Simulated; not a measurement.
Charge is removed step by step from the 3d5/2 level of Ga, starting from [Ar] 3d(3/2: 4, 5/2: 6) 4s2 4p1. Calculated with a radial shooting solver on a logarithmic mesh with Libxc functionals: Dirac Kohn-Sham, BLYP, spin-unpolarised, spherical densities, finite nucleus; open shells fill j = l - 1/2 first; Fermi nuclear charge, rms radius 3.9973 fm. At the starting occupation the eigenvalue is -18.780 eV. Estimate the energy to remove one whole electron from this level, the eigenvalue at the end, and how far E(n) bends from a straight line.

Answer. Delta-SCF 27.304 eV; final eigenvalue -36.499 eV; the deviation from the straight line is -2.220 eV at 0.5 electron removed, the largest on the grid computed. Slater's transition state (half an electron removed) gives 27.138 eV. Integrating minus the eigenvalue over the occupation (Janak's theorem) gives 27.304 eV. The mean slope of the eigenvalue, de/dn, is 17.7 eV per electron.

Timing: 9 timed runs behind this took 0.1 to 0.12 s of wall time each (median 0.11 s), on one thread (processor not recorded).
